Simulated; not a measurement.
C2H4BrCl, closed shell: a relaxation.

The input file, in.yaml:

```yaml
crystal:
  periodic: [false, false, false]
  atoms:
    - {symbol: Br, position_ang: [-1.185211, -1.860372, 1.239076]}
    - {symbol: C, position_ang: [-0.042096, -0.369783, -0.638201]}
    - {symbol: Cl, position_ang: [1.253066, -1.108342, -1.388671]}
    - {symbol: H, position_ang: [-0.975948, -0.430236, -1.204267]}
    - {symbol: C, position_ang: [0.220547, 0.781631, 0.291399]}
    - {symbol: H, position_ang: [-0.485187, 1.602281, 0.155948]}
    - {symbol: H, position_ang: [1.261601, 1.099225, 0.350423]}
    - {symbol: H, position_ang: [-0.046772, 0.285596, 1.194192]}
basis:
  gaussian: {orbitals: def2-TZVP}
hamiltonian: {xc: pbe0, dispersion: d4}
relax: {f_tol: 0.005, max_steps: 200}
```

Run by:

```bash
dft run in.yaml --threads 4 --pin off --events-out ev --progress --plain --max-ram 9574MiB
```

The run's output:

```
Functional definition: PBE0
  name "PBE0"
  cite "Adamo & Barone, J. Chem. Phys. 110, 6158 (1999) doi:10.1063/1.478522"
  cite "Perdew, Burke & Ernzerhof, Phys. Rev. Lett. 77, 3865 (1996) doi:10.1103/PhysRevLett.77.3865"
  parent pbe
  parameter a = 0.25
  parameter kappa = 0.804
  parameter beta = 0.06672455060314922
  exchange = (1 - a)*pbe_x(kappa = kappa, mu = beta*pi^2/3) + a*exact_x
  correlation = pbe_c(beta = beta)
1217 factors; their error is unknown
mean field evaluation 1: about -84687.6533 eV, gradient 4.6e1 eV
mean field evaluation 2: about -84685.1111 eV, gradient 5.4e1 eV
mean field evaluation 4: about -84692.5064 eV, gradient 7.2e0 eV
mean field evaluation 8: about -84693.1065 eV, gradient 5.6e-1 eV
mean field evaluation 16: about -84693.1069 eV, gradient 6.6e-5 eV
mean field -84693.10688791 eV, -3112.4142710811 hartree, gradient 2.2e-5 eV, S^2 0.000000; 0 other end points of the search recorded, 0 dependent functions left out
the calculation of the forces begins
reference -84693.10691469 eV, -3112.4142720651 hartree; 34, 34 occupied and 137, 137 virtual orbitals, 1217 factors
relax step   1: F+E_penalty+E_count = -84693.25498843 eV  Δ(F+E_penalty+E_count) = +0.000e0 eV  max|allowed force component| = 1.394e0 eV/Å  Δτ_max = 0.0000 Å  (30 SCF iters, accepted)
relax step   2: F+E_penalty+E_count = -84693.84016125 eV  Δ(F+E_penalty+E_count) = -5.852e-1 eV  max|allowed force component| = 1.454e0 eV/Å  Δτ_max = 0.1931 Å  (38 SCF iters, accepted)
relax step   3: F+E_penalty+E_count = -84694.40715598 eV  Δ(F+E_penalty+E_count) = -5.670e-1 eV  max|allowed force component| = 1.743e0 eV/Å  Δτ_max = 0.1948 Å  (37 SCF iters, accepted)
relax step   4: F+E_penalty+E_count = -84694.52891404 eV  Δ(F+E_penalty+E_count) = -1.218e-1 eV  max|allowed force component| = 2.093e0 eV/Å  Δτ_max = 0.1963 Å  (35 SCF iters, accepted)
relax step   5: F+E_penalty+E_count = -84694.72707216 eV  Δ(F+E_penalty+E_count) = -1.982e-1 eV  max|allowed force component| = 3.066e-1 eV/Å  Δτ_max = 0.1464 Å  (31 SCF iters, accepted)
relax step   6: F+E_penalty+E_count = -84694.74231256 eV  Δ(F+E_penalty+E_count) = -1.524e-2 eV  max|allowed force component| = 2.021e-1 eV/Å  Δτ_max = 0.0509 Å  (31 SCF iters, accepted)
relax step   7: F+E_penalty+E_count = -84694.76107094 eV  Δ(F+E_penalty+E_count) = -1.876e-2 eV  max|allowed force component| = 2.192e-1 eV/Å  Δτ_max = 0.0792 Å  (31 SCF iters, accepted)
relax step   8: F+E_penalty+E_count = -84694.79131387 eV  Δ(F+E_penalty+E_count) = -3.024e-2 eV  max|allowed force component| = 2.166e-1 eV/Å  Δτ_max = 0.0973 Å  (30 SCF iters, accepted)
relax step   9: F+E_penalty+E_count = -84694.83188979 eV  Δ(F+E_penalty+E_count) = -4.058e-2 eV  max|allowed force component| = 2.077e-1 eV/Å  Δτ_max = 0.1034 Å  (31 SCF iters, accepted)
relax step  10: F+E_penalty+E_count = -84694.86128402 eV  Δ(F+E_penalty+E_count) = -2.939e-2 eV  max|allowed force component| = 8.792e-1 eV/Å  Δτ_max = 0.1956 Å  (36 SCF iters, accepted)
relax step  11: F+E_penalty+E_count = -84694.90916046 eV  Δ(F+E_penalty+E_count) = -4.788e-2 eV  max|allowed force component| = 1.572e-1 eV/Å  Δτ_max = 0.1360 Å  (30 SCF iters, accepted)
relax step  12: F+E_penalty+E_count = -84694.91299690 eV  Δ(F+E_penalty+E_count) = -3.836e-3 eV  max|allowed force component| = 2.721e-2 eV/Å  Δτ_max = 0.0287 Å  (31 SCF iters, accepted)
relax step  13: F+E_penalty+E_count = -84694.91314947 eV  Δ(F+E_penalty+E_count) = -1.526e-4 eV  max|allowed force component| = 6.673e-3 eV/Å  Δτ_max = 0.0045 Å  (33 SCF iters, accepted)
relax step  14: F+E_penalty+E_count = -84694.91315413 eV  Δ(F+E_penalty+E_count) = -4.658e-6 eV  max|allowed force component| = 1.130e-3 eV/Å  Δτ_max = 0.0007 Å  (32 SCF iters, accepted)
Total energy: -84694.91318025 eV, -3112.4806511003 hartree
Atom 0 at    -1.395196    -1.640875     0.576282 Å, force    -0.000081     0.000095    -0.000043 eV/Å
Atom 1 at    -0.161975    -0.507328    -0.418503 Å, force     0.000011    -0.000445    -0.000256 eV/Å
Atom 2 at     1.300306    -1.407100    -0.849201 Å, force    -0.000390     0.001094     0.000514 eV/Å
Atom 3 at    -0.677349    -0.289747    -1.349568 Å, force    -0.000114    -0.000187    -0.000218 eV/Å
Atom 4 at     0.171283     0.729524     0.367245 Å, force     0.000487    -0.001130     0.000303 eV/Å
Atom 5 at    -0.742398     1.280821     0.594987 Å, force     0.000176     0.000450    -0.000123 eV/Å
Atom 6 at     0.835399     1.365585    -0.222219 Å, force    -0.000208     0.000118    -0.000139 eV/Å
Atom 7 at     0.669929     0.469120     1.300876 Å, force     0.000119     0.000003    -0.000038 eV/Å
Dipole moment:    -0.024345     0.419609    -0.059336 e Å

[the SCF lines of later steps are left out]
```

Hardware: 4 CPU threads of an Arm Neoverse V1, shared host. Wall time about 40 s.
